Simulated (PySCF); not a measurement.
# Identify the compound

The spectra below were simulated for a compound C5H9ClSi.

$^{1}$H NMR (500 MHz, computed): δ 4.24 (s, 2H), 3.30 (m, 2H), 2.24 (s, 3H), 1.19 (m, 2H).

$^{13}$C{$^{1}$H} NMR (computed): δ 151.6 (C), 137.0 (C), 58.5 (CH2), 22.0 (CH3), 1.0 (CH2).

Equivalent nuclei averaged, non-relativistic, one conformer, no solvent. NMR shieldings at PBE0/pcSseg-1/GIAO; GFN2-xTB geometry; PySCF.

Shifts are taken against calculated references (same method and geometry level): $^{1}$H (σref 31.72), $^{13}$C (σref 186.93) against TMS.

Question: Choose the structure that fits.
A. ClC1=C[SiH2]CCC1
B. C/C(CCl)=C1\C[SiH2]1
C. Cl[Si@@H]1CC=CCC1
D. C#C[C@](C)(Cl)[SiH2]C

Answer: B. 

1. The formula gives 2 degrees of unsaturation (1 ring in the answer).
2. 5 carbon signals for 5 carbons: no two carbons are equivalent.
3. Carbon types of the structure: 2 × C, 2 × CH2, 1 × CH3, leaving 2 H on heteroatoms.
4. δC 151.6, 137.0: fully substituted alkene carbon; an sp2 carbon of a C=C bond.
5. δC 58.5: allylic sp3 CH2 bonded to Cl; pulled downfield by the heteroatom.
6. δC 1.0: three-membered-ring carbon; carbons of three-membered rings are unusually shielded.
7. δH 4.24: hydrogen on an allylic sp3 CH2 bonded to Cl; its carbon carries Cl, which withdraws density.
8. δH 2.24: hydrogen on an allylic methyl carbon; allylic position.

The others: ClC1=C[SiH2]CCC1 would give 5 signals for carbon-bound and other non-exchanging H, not 4; C#C[C@](C)(Cl)[SiH2]C would give 5 signals for carbon-bound and other non-exchanging H, not 4; Cl[Si@@H]1CC=CCC1 would give 9 signals for carbon-bound and other non-exchanging H, not 4.

Carbons that carry Cl, above all several Cl atoms, come out too deshielded, partly because spin–orbit coupling is missing. Shifts are as computed. Against solution values, carbons near 30 ppm lie about +3 ppm off and those near 130 ppm about +5 ppm; carbons on Cl a further +6 ppm. Of 1309 compounds with measured shifts, 239 miss one by over three times the rms of a fit or turn the order of signals round; such compounds aren't used in these exercises. No couplings were computed; multiplicities are counted from neighbouring protons, with m where these are inequivalent, close in shift, in a saturated or five-membered ring or joined by F or P, and br s for small geminal =CH2 splittings.

Timing: 4 timed runs behind this (PBE0/pcSseg-1 NMR shielding; inputs of 16 atoms) took 28 to 48 s of wall time each, on one thread of Arm Neoverse N1 or Arm Neoverse V1. The hosts were shared, so the times are rough.
